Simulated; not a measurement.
Relaxation of InMe2Ph (C8H11In) (charge 0, singlet) with RKS PBE-D4/def2-SVP.

Positions (Å) and forces (eV/Å) at steps 16, 18, 19, 21 of 21:

```xyz
20
step=16 energy=-13631.6178 eV
In    0.808    1.424   -0.007    0.021    0.016    0.007
C     2.826    1.483    0.838   -0.003    0.003    0.005
H     3.091    0.523    1.321   -0.005    0.001    0.000
H     2.911    2.300    1.582   -0.002   -0.003   -0.003
H     3.557    1.685    0.028   -0.005    0.000    0.002
C    -0.189    3.180   -0.849   -0.002    0.005   -0.001
H    -1.151    2.910   -1.325    0.002   -0.002   -0.002
H     0.459    3.680   -1.596    0.004   -0.005    0.001
H    -0.390    3.906   -0.034   -0.001    0.000   -0.007
C    -0.266   -0.473    0.000   -0.007   -0.010    0.002
C    -1.458   -0.638   -0.740    0.003    0.012   -0.004
C    -2.150   -1.860   -0.745   -0.002   -0.010    0.005
C    -1.664   -2.943    0.006   -0.002   -0.003    0.001
C    -0.485   -2.799    0.755   -0.007   -0.007   -0.006
C     0.207   -1.577    0.745    0.012    0.007   -0.001
H    -1.862    0.202   -1.332   -0.002    0.003    0.003
H    -3.073   -1.969   -1.335   -0.005   -0.004    0.004
H    -2.206   -3.901    0.007    0.000    0.001    0.002
H    -0.101   -3.644    1.348    0.000   -0.008   -0.004
H     1.136   -1.489    1.334    0.003    0.002   -0.004
20
step=18 energy=-13631.6213 eV
In    0.804    1.429    0.004    0.003   -0.006   -0.037
C     2.788    1.502    0.922    0.005   -0.001    0.022
H     3.028    0.554    1.443   -0.004    0.014   -0.009
H     2.846    2.337    1.649    0.006   -0.009   -0.010
H     3.553    1.680    0.139   -0.015    0.001    0.011
C    -0.154    3.161   -0.931   -0.016    0.011   -0.003
H    -1.088    2.874   -1.455    0.025    0.002    0.016
H     0.535    3.638   -1.658   -0.013   -0.010    0.024
H    -0.401    3.912   -0.152    0.010   -0.014   -0.024
C    -0.265   -0.473   -0.001   -0.043   -0.059    0.013
C    -1.511   -0.607   -0.662    0.096    0.017    0.054
C    -2.205   -1.829   -0.661    0.010   -0.070    0.024
C    -1.663   -2.942    0.007    0.042    0.069    0.004
C    -0.428   -2.831    0.671   -0.062   -0.024   -0.032
C     0.263   -1.607    0.663   -0.044    0.082   -0.056
H    -1.952    0.257   -1.189    0.019   -0.046    0.027
H    -3.173   -1.915   -1.184    0.064   -0.003    0.040
H    -2.207   -3.900    0.011    0.000   -0.002   -0.001
H    -0.002   -3.703    1.197   -0.036    0.051   -0.039
H     1.233   -1.539    1.187   -0.046   -0.005   -0.022
20
step=19 energy=-13631.6224 eV
In    0.806    1.427   -0.001    0.005   -0.002   -0.019
C     2.788    1.502    0.923    0.000   -0.001    0.015
H     3.026    0.555    1.443   -0.001    0.005   -0.004
H     2.842    2.338    1.649    0.004   -0.004   -0.005
H     3.555    1.681    0.141   -0.007    0.001    0.003
C    -0.153    3.160   -0.932   -0.008    0.002   -0.006
H    -1.086    2.873   -1.454    0.010    0.001    0.007
H     0.534    3.639   -1.658   -0.004   -0.005    0.012
H    -0.399    3.909   -0.152    0.004   -0.003   -0.009
C    -0.265   -0.473   -0.001   -0.022   -0.030    0.006
C    -1.511   -0.608   -0.660    0.062    0.007    0.030
C    -2.204   -1.829   -0.659    0.006   -0.032    0.014
C    -1.663   -2.942    0.007    0.019    0.029    0.001
C    -0.429   -2.830    0.669   -0.028   -0.009   -0.019
C     0.262   -1.606    0.661   -0.034    0.051   -0.029
H    -1.952    0.256   -1.186    0.000   -0.020    0.010
H    -3.172   -1.915   -1.180    0.025   -0.001    0.016
H    -2.206   -3.900    0.011    0.000    0.000    0.000
H    -0.003   -3.701    1.194   -0.014    0.019   -0.016
H     1.231   -1.538    1.185   -0.014   -0.009   -0.008
20
step=21 energy=-13631.6231 eV
In    0.807    1.427   -0.003   -0.003    0.002    0.003
C     2.777    1.508    0.946   -0.001    0.002   -0.003
H     3.012    0.562    1.469   -0.001   -0.003    0.001
H     2.820    2.344    1.672   -0.001    0.001    0.001
H     3.552    1.690    0.173    0.003    0.001    0.000
C    -0.142    3.154   -0.955    0.004    0.000    0.000
H    -1.072    2.864   -1.481   -0.001   -0.002   -0.001
H     0.552    3.622   -1.681   -0.001    0.001   -0.001
H    -0.391    3.912   -0.185    0.001    0.000    0.001
C    -0.266   -0.471    0.001    0.002   -0.002   -0.003
C    -1.522   -0.600   -0.635    0.002   -0.001   -0.001
C    -2.216   -1.822   -0.635   -0.002   -0.003    0.004
C    -1.663   -2.942    0.006    0.000    0.000   -0.002
C    -0.416   -2.836    0.645   -0.001   -0.002   -0.003
C     0.273   -1.612    0.639   -0.007    0.005    0.005
H    -1.975    0.267   -1.143   -0.001    0.001    0.001
H    -3.193   -1.902   -1.137    0.001    0.001    0.000
H    -2.205   -3.900    0.009    0.000    0.000    0.000
H     0.020   -3.713    1.149    0.001    0.000    0.000
H     1.250   -1.551    1.146    0.004   -0.002   -0.002
```

In the def2 sets In takes a core potential; there is no spin–orbit coupling.

Run time: the PBE-D4/def2-SVP relaxation behind this (20 atoms in its input) took 44 s of wall time on 4 threads of Arm Neoverse V2. Command: `dft run in.yaml --threads 4 --pin off --events-out ev --progress --plain --max-ram 6963MiB`. The host was shared with other jobs. The program was a development build.
